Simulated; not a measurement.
Problem. Isoelectronic series with 31 electrons, all held in the configuration [Ar] 3d10 4s2 4p1, which need not be the ground one along the series. Calculated with a radial shooting solver on a logarithmic mesh with Libxc functionals: Dirac Kohn-Sham, PBE, spin-unpolarised, spherical densities, finite nucleus; open shells fill j = l - 1/2 first; Fermi nuclear charge, rms radius of each element as measured or else 0.836 A^(1/3) + 0.57 fm. Total energies (hartree) and orbital eigenvalues (Ry):

ion,E (hartree),4p1/2,4s1/2,3d5/2,3d3/2
Au48+,-17387.7090,-197.1341,-205.0911,-335.4394,-342.2377
Po53+,-20076.1395,-238.2483,-247.1664,-399.8555,-408.9789
Ac58+,-23017.2644,-284.0461,-293.9768,-469.8346,-481.8448
Pu63+,-26232.5434,-334.9051,-345.8908,-545.3825,-560.9303
Rf73+,-33608.0647,-453.8584,-467.0521,-713.1934,-738.1654
Mt78+,-37848.1140,-523.3730,-537.6023,-805.4574,-836.5364
Fl83+,-42531.0050,-600.9327,-615.9661,-903.2866,-941.5636

Estimate the row of Es68+.

Solution. E (hartree) -29751.8604; 4p1/2 -391.3053; 4s1/2 -403.3980; 3d5/2 -626.5006; 3d3/2 -646.3336.

Cost: 8 timed runs behind this took 0.11 to 0.12 s of wall time each (median 0.12 s), on one thread (processor not recorded).
